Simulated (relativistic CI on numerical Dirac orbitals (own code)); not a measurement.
# One change at a time: Md¹⁰⁰⁺

Base calculation: Dirac-Coulomb-Breit CI, separate exchange-only KLI orbitals for each configuration, model QED (radiative potential, 1s self-energy scaled to tabulated hydrogen-like ionisation energies).

Configurations in the expansion: 1s, 2s, 2p, 3s, 3p, 3d, 4s, 4p, 4d, 4f, 5s, 5p, 5d, 5f, 5g, 6s, 6p, 6d. Levels of other configurations are missing.

The lowest level and the first level of each name with at least 55 % of one term (blank where a level has no safe partner in the second run):

```csv
Level,Base (eV),Shift (eV)
1s 2S_1/2,0,0
2p 2P°_1/2,121563,-17492
2s 2S_1/2,121706,-17632
2p 2P°_3/2,128819,-24748
3p 2P°_1/2,146430,-23082
3s 2S_1/2,146472,-23124
3d 2D_3/2,148590,-25243
3p 2P°_3/2,148595,-25248
3d 2D_5/2,149105,-25758
4p 2P°_1/2,154797,-24703
4s 2S_1/2,154815,-24720
4d 2D_3/2,155694,-25600
4p 2P°_3/2,155696,-25602
4f 2F°_5/2,155913,-25819
```

One thing was changed in a second run, which moved the levels as shown. Which?
A. configuration mixing switched off
B. QED terms removed
C. non-relativistic limit
D. Breit term removed

C. Non-relativistic limit. Without relativity the fine structure collapses and s electrons lose their extra binding.

Timing: of two timed runs behind this, the shorter took 0.14 s of wall time and the longer 0.93 s, on one thread (processor not recorded).
